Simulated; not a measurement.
All-electron atom: Rn81+ in [He] 2s2 2p1. Calculated with a radial shooting solver on a logarithmic mesh with Libxc functionals: non-relativistic Kohn-Sham, LB94 model potential, spin-polarised, spherical densities, point nucleus; open shells are filled with parallel spins first (spin-orbit coupling, left out, can overturn this in heavy ions); relativity is left out, which matters for an element this heavy. Some entries of the table are withheld. Estimate them.

orbital  occ.  eigenvalue (eV)  <r^2> (bohr^2)
1s down     1              (1)             (2)
1s up       1              (3)             (4)
2s up       1              (5)        0.005926
2s down     1              (6)        0.005937
2p up       1        -23334.57        0.004288
2p down     0        -23285.72        0.004291

Answer. 
(1) 1s down eigenvalue (eV): -97463.19
(2) 1s down <r^2> (bohr^2): 0.0004103
(3) 1s up eigenvalue (eV): -97451.09
(4) 1s up <r^2> (bohr^2): 0.0004104
(5) 2s up eigenvalue (eV): -23552.23
(6) 2s down eigenvalue (eV): -23499.53

Time and hardware: the run behind this took 0.08 s on one thread (processor not recorded).
